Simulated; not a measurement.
# Nudged elastic band run: FGe2H5

Input:

```yaml
crystal:
  periodic: [false, false, false]
  atoms:
    - { symbol: Ge, position_ang: [0.232821, 0.079452, 0.192282] }
    - { symbol: H, position_ang: [-0.136216, -0.267816, 1.652043] }
    - { symbol: H, position_ang: [1.762644, 0.238122, 0.0431] }
    - { symbol: Ge, position_ang: [-1.041541, 1.951568, -0.724132] }
    - { symbol: H, position_ang: [-2.551305, 1.667874, -0.605518] }
    - { symbol: H, position_ang: [-0.704857, 3.23358, 0.067677] }
    - { symbol: H, position_ang: [-0.674965, 2.164619, -2.205377] }
    - { symbol: F, position_ang: [-0.195181, -1.337198, -0.758475] }
basis:
  gaussian: { orbitals: def2-SVP }
hamiltonian:
  xc: b3lyp
neb:
  order_check: false
  images: 5
  f_tol: 0.5
  max_iterations: 60
  final_atoms:
    - { symbol: Ge, position_ang: [-0.90316687, -0.3302224, 0.64486092] }
    - { symbol: H, position_ang: [1.63518595, -0.00906227, 0.98878445] }
    - { symbol: H, position_ang: [1.63179233, 0.49319252, 0.41112227] }
    - { symbol: Ge, position_ang: [-1.15025863, 1.86371296, -0.65841803] }
    - { symbol: H, position_ang: [-2.58487954, 1.89318994, -1.25263847] }
    - { symbol: H, position_ang: [-1.002928, 3.14319852, 0.20741269] }
    - { symbol: H, position_ang: [-0.17377365, 1.98902167, -1.85477601] }
    - { symbol: F, position_ang: [-0.76057159, -1.31282994, -0.82474783] }
  initial_path:
    images:
      - { positions_ang: [[0.232821, 0.079452, 0.192282], [-0.136216, -0.267816, 1.652043], [1.762644, 0.238122, 0.0431], [-1.041541, 1.951568, -0.724132], [-2.551305, 1.667874, -0.605518], [-0.704857, 3.23358, 0.067677], [-0.674965, 2.164619, -2.205377], [-0.195181, -1.337198, -0.758475]] }
      - { positions_ang: [[0.15323941, 0.05272317, 0.13013263], [0.27266096, -0.17702778, 1.55794732], [1.72894321, 0.15484947, 0.20771192], [-1.07012718, 1.95429845, -0.74972465], [-2.56942872, 1.65099705, -0.7758277], [-0.82795505, 3.17850741, 0.13879632], [-0.59258714, 2.26392172, -2.16675141], [-0.40334549, -1.3480685, -0.68068443]] }
      - { positions_ang: [[0.07365782, 0.02599434, 0.06798326], [0.68153792, -0.08623955, 1.46385163], [1.69524243, 0.07157695, 0.37232383], [-1.09871336, 1.9570289, -0.77531729], [-2.58755245, 1.6341201, -0.9461374], [-0.9510531, 3.12343482, 0.20991564], [-0.51020928, 2.36322445, -2.12812583], [-0.61150998, -1.35893901, -0.60289385]] }
      - { positions_ang: [[-0.00592378, -0.0007345, 0.00583389], [1.09041488, 0.00454867, 1.36975595], [1.66154164, -0.01169558, 0.53693575], [-1.12729954, 1.95975936, -0.80090994], [-2.60567617, 1.61724316, -1.1164471], [-1.07415115, 3.06836224, 0.28103496], [-0.42783142, 2.46252717, -2.08950024], [-0.81967446, -1.36980951, -0.52510328]] }
      - { positions_ang: [[-0.30500481, -0.1105638, 0.2188429], [1.27200524, 1.169e-05, 1.24276545], [1.65162521, 0.15660045, 0.49499793], [-1.13495257, 1.92774389, -0.75341263], [-2.59874396, 1.70922542, -1.16184422], [-1.0504101, 3.09330766, 0.2564942], [-0.3431455, 2.304692, -2.01125883], [-0.79997351, -1.35081632, -0.6249848]] }
      - { positions_ang: [[-0.60408584, -0.2203931, 0.43185191], [1.45359559, -0.00452529, 1.11577495], [1.64170877, 0.32489648, 0.4530601], [-1.1426056, 1.89572842, -0.70591533], [-2.59181175, 1.80120768, -1.20724135], [-1.02666905, 3.11825309, 0.23195344], [-0.25845957, 2.14685684, -1.93301742], [-0.78027255, -1.33182313, -0.72486631]] }
      - { positions_ang: [[-0.90316687, -0.3302224, 0.64486092], [1.63518595, -0.00906227, 0.98878445], [1.63179233, 0.49319252, 0.41112227], [-1.15025863, 1.86371296, -0.65841803], [-2.58487954, 1.89318994, -1.25263847], [-1.002928, 3.14319852, 0.20741269], [-0.17377365, 1.98902167, -1.85477601], [-0.76057159, -1.31282994, -0.82474783]] }
```

Command:

```bash
$ dft run input.yaml --threads 2 --pin off --max-ram 3072MiB --backend cpu --events-out ev --progress --plain --runs-dir out
```

Output, in part (warnings, iteration lines, the closing report on the highest movable image, with atoms numbered from 0):

```
NEB end point (image 0): max|allowed force component| = 1.441e-2 eV/Å (the criterion of neb.relax_end_points is 1.000e-1)
NEB end point (image 6): max|allowed force component| = 1.890e-2 eV/Å (the criterion of neb.relax_end_points is 1.000e-1)
NEB iter   1: max|band force component| = 6.431e0 eV/Å  barrier→ = 3.9527 eV  barrier← = 2.7705 eV  Δτ_max = 0.2000 Å  (178 SCF iters)
NEB iter   2: max|band force component| = 3.257e0 eV/Å  barrier→ = 2.9358 eV  barrier← = 1.7536 eV  Δτ_max = 0.2000 Å  (146 SCF iters)
NEB iter   3: max|band force component| = 2.321e0 eV/Å  barrier→ = 2.3196 eV  barrier← = 1.1374 eV  Δτ_max = 0.1971 Å  (142 SCF iters)
NEB iter   4: max|band force component| = 8.386e-1 eV/Å  barrier→ = 2.2147 eV  barrier← = 1.0326 eV  Δτ_max = 0.1440 Å  (139 SCF iters)
NEB iter   5: max|band force component| = 1.516e0 eV/Å  barrier→ = 1.9050 eV  barrier← = 0.7229 eV  CI = image 3  Δτ_max = 0.1984 Å  (134 SCF iters)
NEB iter   6: max|band force component| = 1.069e0 eV/Å  barrier→ = 2.1011 eV  barrier← = 0.9190 eV  CI = image 3  Δτ_max = 0.1981 Å  (137 SCF iters)
NEB iter   7: max|band force component| = 4.459e-1 eV/Å  barrier→ = 2.1924 eV  barrier← = 1.0103 eV  CI = image 3  Δτ_max = 0.0000 Å  (266 SCF iters)
Total energy: -115819.60744671 eV, -4256.2920683169 hartree
Atom 0 at    -0.382935    -0.101394     0.539154 Å, force     0.461125    -0.102393    -0.616591 eV/Å
Atom 1 at     0.980968    -0.207238     1.283142 Å, force    -0.081377    -0.087489     0.474907 eV/Å
Atom 2 at     1.149037     0.551699     0.024704 Å, force    -0.305981     0.242768    -0.212102 eV/Å
Atom 3 at    -1.045485     1.938972    -0.732279 Å, force     0.047905    -0.137188     0.195439 eV/Å
Atom 4 at    -2.540353     1.743508    -1.063855 Å, force     0.038298    -0.014126    -0.003940 eV/Å
Atom 5 at    -0.888591     3.122754     0.244340 Å, force     0.055805    -0.046043    -0.029478 eV/Å
Atom 6 at    -0.239494     2.145532    -2.023491 Å, force    -0.013597    -0.011995     0.006965 eV/Å
Atom 7 at    -0.341747    -1.463631    -0.610116 Å, force    -0.202178     0.156465     0.184800 eV/Å
Dipole moment:    -0.107312     0.502320     0.182125 e Å
```

The run converged. The threshold of 0.5 eV/Å is loose, so the images may lie well off the minimum-energy path. Neighbouring images differ by up to 1.6 eV, so the band resolves the path poorly. The order of the stationary point at the top wasn't checked. The orbitals stay closed-shell, which can raise the energy where a bond breaks towards radicals; this wasn't checked here.

Final band (atoms are numbered from 1 in the order of the input):

```tsv
image	path coordinate (Å)	energy (kJ/mol)	Ge1–H2 (Å)	Ge1–H3 (Å)	H2–H3 (Å)
0	0.00	0.0	1.55	1.55	2.54
1	0.77	3.0	1.54	1.54	2.51
2	1.53	60.3	1.52	1.54	2.16
3	2.30	211.5	1.56	1.74	1.48
4	2.81	150.6	1.79	1.95	0.90
5	3.32	117.4	2.26	2.38	0.77
6	3.83	114.1	2.58	2.68	0.77
```

Time of the run: 90 s on 2 threads of Arm Neoverse V2, on a shared host, peak memory 0.24 GiB.
